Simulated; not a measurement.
Species: the fluorine ion F3+. Configuration: [He] 2s1.5 2p2 3s0.5 (fractional occupations, a model configuration).

All-electron calculation, non-relativistic Kohn-Sham, PBE, spin-polarised, spherical densities, point nucleus; open shells are filled with parallel spins first. Program: a radial shooting solver on a logarithmic mesh with Libxc functionals.

Energy parts (hartree):
part                      energy
total                  -94.28255
kinetic                 94.15743
electron-nucleus      -209.77901
Hartree                 29.64570
exchange-correlation    -8.30668

Orbitals (lengths in bohr, moments of r in powers of bohr):
\begin{tabular}{lrrrrr}
orbital & occ. & eigenvalue (hartree) & <r^4> & <1/r> & <r^2> \\ \hline
1s up & 1 & -27.58881 & 0.004594 & 8.617 & 0.04198 \\
1s down & 1 & -27.47340 & 0.004524 & 8.633 & 0.04173 \\
2s up & 1 & -3.67123 & 1.315 & 1.705 & 0.8651 \\
2s down & 0.5 & -3.35934 & 1.477 & 1.665 & 0.9100 \\
2p up & 2 & -3.01370 & 1.252 & 1.615 & 0.7837 \\
2p down & 0 & -2.70209 & 1.463 & 1.584 & 0.8378 \\
3s up & 0.5 & -1.09018 & 65.10 & 0.5836 & 6.601 \\
3p up & 0 & -0.93007 & 82.92 & 0.5419 & 7.343 \\
3d up & 0 & -0.74741 & 87.46 & 0.4830 & 7.177 \\
\end{tabular}

The highest occupied level is 3s up at -29.665 eV. The configuration is held as typed, so some empty levels lie below it. Spin moment in Bohr magnetons: 3. The spin density at the nucleus is 9.290 e/bohr^3 (1s -0.696, 2s 8.591, 3s 1.395), a Fermi contact field of 487 T. Virial ratio -V/T = 2.00133. Summed over all electrons, <r^2> = 6.272 bohr^2, which gives a Langevin (diamagnetic) susceptibility term of -4.97 x 10^-6 cm^3/mol.

The run behind this needed 0.12 s of wall time on one thread (processor not recorded).
